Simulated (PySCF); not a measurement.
Sb(Cl)2(Et) (C2H5Cl2Sb), SMILES C[CH2][Sb]([Cl])[Cl].

The structure is a stationary point at B3LYP-D3(BJ)/def2-SVP. The structure was generated by enumeration; whether it is a known compound was not checked. The def2 effective core potentials stand for the cores of Sb; spin–orbit coupling is left out. Other conformers were not sampled.

Two levels are set side by side: TDDFT-PBE/def2-SVPD (PySCF) and TDDFT-M06-2X/def2-SVPD (PySCF). Vertical, same geometry. The lowest singlet is HOMO→LUMO 98 % with PBE and HOMO→LUMO 97 % with the other functional; states are paired by order. Differences are taken from unrounded values.

```csv
quantity,TDDFT-M06-2X
lowest singlet excitation (eV),4.60
lowest triplet excitation (TDA) (eV),3.72
```

### Question
What does TDDFT-PBE give, and how far is it from TDDFT-M06-2X? (The exact figures need the calculation; the answer reports its results.)

### Answer

```json
[
 {"quantity": "lowest singlet excitation (eV)", "TDDFT-PBE": "4.01", "TDDFT-PBE minus TDDFT-M06-2X": "-0.59"},
 {"quantity": "lowest triplet excitation (TDA) (eV)", "TDDFT-PBE": "3.49", "TDDFT-PBE minus TDDFT-M06-2X": "-0.23"}
]
```

A lower first singlet is the usual sign of a functional without exact exchange. Differences between two approximate levels are no errors against the true value.

Rough cost on one machine, each run with all the roots and properties that it gave: TDDFT-M06-2X against TDDFT-PBE about 20 times.
